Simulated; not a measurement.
Consider the formal exchange of groups at the Hf–I bond: `[OH][Hf]([Cl])([Cl])[I]` + `CC(=S)CF` → `[OH][Hf]([F])([Cl])[Cl]` + `CC(=S)CI`.

Isolated molecules relaxed with PBE0-D4/def2-TZVP; ΔE leaves out vibrations. CCSD(T)/CBS adds triple-zeta CCSD(T) − MP2 to the extrapolated MP2 energy (def2 sets, frozen cores). DFT in def2-TZVPP. def2 core potentials past Kr. For Hf, I outer-core shells are correlated without core-valence functions, which leaves a few kJ/mol of doubt a bond. Each species was taken in one conformer, which may not be the lowest.

`[OH][Hf]([Cl])([Cl])[I]`:

Cartesian coordinates in Å:
```
O 1.023 -0.495 -0.974
Hf -0.224 0.183 0.257
Cl 0.834 0.517 2.309
Cl -1.051 2.216 -0.535
I -2.248 -1.595 0.538
H 1.666 -0.826 -1.594
```

`CC(=S)CF`:

Cartesian coordinates in Å:
```
C 0.614 0.893 0.702
C -0.271 -0.280 0.481
S -1.033 -1.090 1.655
C -0.455 -0.723 -0.943
F 0.256 0.053 -1.835
H 1.610 0.690 0.294
H 0.681 1.133 1.760
H 0.237 1.754 0.141
H -1.515 -0.670 -1.208
H -0.124 -1.760 -1.048
```

`[OH][Hf]([F])([Cl])[Cl]`:

```xyz
6

O    -0.759    0.852   -0.922
Hf    0.154   -0.271    0.289
F    -1.118   -1.274    1.271
Cl    1.416    1.026    1.778
Cl    1.542   -1.747   -0.889
H    -1.235    1.414   -1.527
```

`CC(=S)CI`:

Z-matrix (Å, degrees):
```
C
C 1 1.492
H 1 1.094 2 110.4
H 1 1.096 2 109.5 3 -117.0
H 1 1.087 2 111.2 3 122.1
S 2 1.619 1 123.4 3 -126.0
C 2 1.488 1 116.3 3 56.1
I 7 2.159 2 110.4 1 -73.4
H 7 1.085 2 112.2 1 169.4
H 7 1.090 2 112.4 1 42.5
```

Question: Is it downhill or uphill in electronic energy at CCSD(T)/CBS, and by how much? (An estimate is asked.)

Answer: The calculation gave: Downhill: ΔE = -18.0 kcal/mol.

Question: What do these levels give: B97M-V, r2SCANh-D4, B2PLYP, PBE-QIDH, r2SCAN, PBE0, HF/def2-TZVPP, MP2/def2-TZVPP, SCS-MP2/def2-TZVPP, MP2/def2-QZVPP, SCS-MP2/def2-QZVPP, MP2/CBS(def2)? (An estimate is asked.)

Answer: Computed: B97M-V -17.1, r2SCANh-D4 -15.6, B2PLYP -16.9, PBE-QIDH -15.0, r2SCAN -16.1, PBE0 -15.0, HF/def2-TZVPP -11.3, MP2/def2-TZVPP -17.9, SCS-MP2/def2-TZVPP -18.0, MP2/def2-QZVPP -18.6, SCS-MP2/def2-QZVPP -18.7, MP2/CBS(def2) -19.0 kcal/mol.

Largest T1 diagnostic among the species: 0.015.

From PBE to PBE0 (25 % exact exchange), in def2-TZVPP and without D4, ΔE moves by +1.9 kcal/mol. In def2-TZVPP, CCSD(T) changes the Hartree–Fock value by −5.6 kcal/mol (the triples alone add −0.4 kcal/mol) and MP2 changes it by −6.6 kcal/mol. At CCSD(T), def2-SVP lies +2.5 kcal/mol from the extrapolated value and def2-TZVPP +1.1 kcal/mol.

Wall times of runs on species here (6 to 10 atoms): PBE0-D4/def2-TZVPP single point (4 runs), 2.2 to 4.7 s each on 2 to 4 threads; CCSD(T)/def2-QZVPP single point, 8.5 s on one NVIDIA H100 GPU, with 2 threads; B97M-V/def2-TZVPP single point (4 runs), 6.5 to 12 s each on 2 to 4 threads; MP2/def2-QZVPP single point (3 runs), 15 to 34 s each on 4 threads; PBE0-D4/def2-TZVP relaxation (4 runs), 24 to 78 s each on 2 to 4 threads; CCSD(T)/def2-TZVPP single point (4 runs), 3.1 s to 5.4 min each on 2 to 4 threads, plus one NVIDIA H100 GPU for one of the runs. They ran on AMD EPYC 7R43 or Arm Neoverse V2 (where recorded). Some hosts and some GPUs were shared, so the times are rough. The program was a development build.
